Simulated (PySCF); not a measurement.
**Electronic absorption of In(CNMe)Et3**

Compound: In(CNMe)Et3, C₈H₁₈InN.
Bonds: In1–C2, In1–C8, In1–C15, In1–C22, C2–N3, N3–C4, C8–C9, C15–C16, C22–C23. Hydrogens: H5, H6, H7 on C4; H10, H11 on C8; H12, H13, H14 on C9; H17, H18 on C15; H19, H20, H21 on C16; H24, H25 on C22; H26, H27, H28 on C23.

Computed with PySCF 2.14.0, density-fitted response routines, TDDFT B3LYP/def2-SVPD, vertical, gas phase, core orbitals frozen in the response, def2 core potentials past Kr. Geometry: PBE0-D3(BJ)/def2-SVP, one conformer, isolated molecule. Spin–orbit coupling is left out.

| state | E (eV) | E (hartree) | f | main configurations (H = HOMO, L = LUMO) |
| --- | --- | --- | --- | --- |
| S1 | 3.99 | 0.1465 | 0.0000 | H-1/H→L/L+1 (≥91%) |
| S2 | 4.01 | 0.1472 | 0.0079 | H-1/H→L/L+1 (≥95%) |
| S3 | 4.01 | 0.1474 | 0.0088 | H-1/H→L/L+1 (≥95%) |
| S4 | 4.12 | 0.1513 | 0.055 | H-1/H→L/L+1 (≥91%) |
| S5 | 4.67 | 0.1716 | 0.0019 | H-1/H→L+2 (≥88%) |
| S6 | 4.67 | 0.1717 | 0.0022 | H-1/H→L+2 (≥88%) |
| S7 | 5.10 | 0.1875 | 0.039 | H-1/H→L+3 (≥93%) |
| S8 | 5.10 | 0.1876 | 0.040 | H-1/H→L+3 (≥93%) |
| S9 | 5.84 | 0.2147 | 0.012 | H-1/H→L+4 (≥78%) |

Triplets (Tamm–Dancoff): T1 3.88 eV, H-1/H→L/L+1 (≥88%); T2 3.92 eV, H-1/H→L/L+1 (98%); T3 3.93 eV, H-1/H→L/L+1 (98%).

The lowest singlet comes at 311 nm (385 kJ/mol) in the ultraviolet; it is dark (f under 0.0005); its leading configuration is HOMO-1/HOMO→LUMO/LUMO+1 (≥91%). The most intense listed level is S7/S8 at 5.10 eV (243 nm, f = 0.078 summed), 1.12 eV above S1. S2/S3, S5/S6 and S7/S8 lie within about 0.01 eV of each other in each set. Löwdin shares by element: HOMO (one of a set within 0.03 eV) carbon 54% or more, indium 17% (atoms not listed hold the other 30%); LUMO (one of a set within 0.03 eV) carbon 42% or more, nitrogen 30%, hydrogen 6% or more, indium 5% (atoms not listed hold the other 18%). The listed states span 1.86 eV, and the widest gap between neighbours is 0.74 eV (S8 to S9). Of the 9 states listed, 4 reach f = 0.01 and 1 stays under 0.0005. Orbital energies (eV): HOMO-3 -8.65, HOMO-2 -7.90, HOMO-1 -5.63, HOMO -5.63, LUMO -0.85, LUMO+1 -0.85, LUMO+2 -0.41. Orbitals of the list HOMO-3 to LUMO+2 that lie within 0.01 eV of each other are written together with a slash and their weights summed (≥ marks a lower bound); for degenerate orbitals outside that list single weights are arbitrary. The window holds the lowest 10 singlets. The highest level found (5.86 eV, f 0.012 so far) is left out, since the window may have cut off a degenerate partner.

Cost: a run of the TDDFT B3LYP/def2-SVPD calculation behind this (28 atoms in its input) needed 2 min of wall time on 2 threads of Intel Xeon Platinum 8488C, with a peak memory of 2.4 GiB. The host was shared with other jobs, which can slow a run.
